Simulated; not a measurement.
Program: an electronic-structure code. Geometries: PBE0-D4/def2-TZVP. ΔE: electronic, gas phase. CCSD(T)/CBS adds triple-zeta CCSD(T) − MP2 to the extrapolated MP2 energy (def2 sets, frozen cores). This one scheme is used for every species. DFT in def2-TZVPP. One conformer a species, not always the lowest.

Reaction (ligand exchange at the Si–C bond): `O=CC[SiH](O)Cl` + NH₃ → `N[SiH](O)Cl` + acetaldehyde

```
             level  ΔE (kcal/mol)
           ωB97X-V          -15.1
CCSD(T)/def2-TZVPP          -14.8
      HF/CBS(def2)          -19.1
    CCSD/CBS(def2)          -15.6
```

Question: What does CCSD(T)/CBS give? (An estimate is asked.)

Answer: Computed: -14.9 kcal/mol. The listed levels differ from it by -0.2, 0.1, -4.2, -0.7 kcal/mol.

Largest T1 diagnostic among the species: 0.014.

The D4 term adds +1.4 kcal/mol with B3LYP and +0.9 kcal/mol with PBE0; it sums over pairs of atoms, weighted by their polarisabilities, and B3LYP, whose exchange is more repulsive, gets the larger term. In def2-TZVPP, CCSD(T) changes the Hartree–Fock value by +4.1 kcal/mol (the triples alone add +0.7 kcal/mol) and MP2 changes it by +4.2 kcal/mol. From PBE to PBE0 (25 % exact exchange), in def2-TZVPP and without D4, ΔE moves by −0.8 kcal/mol.

B3LYP here is the variant with VWN-RPA as its local correlation; programs differ in this.

CCSD(T)/CBS has its own doubt, a few kJ/mol and more with outer-core shells, so smaller differences from it don't rank the levels.

Wall-clock times of runs on species here (4 to 11 atoms): PBE0-D4/def2-TZVPP single point (4 runs), 0.46 to 5.5 s each; wB97X-V/def2-TZVPP single point (4 runs), 1.9 to 12 s each; PBE0-D4/def2-TZVP relaxation (4 runs), 2.4 s to 3.8 min each; CCSD(T)/def2-TZVPP single point (4 runs), 1.6 s to 5.8 min each. They ran on 2 to 4 threads of AMD EPYC 7R13 or Arm Neoverse V1 (where recorded). Some hosts were shared with other jobs. The program was a development build.
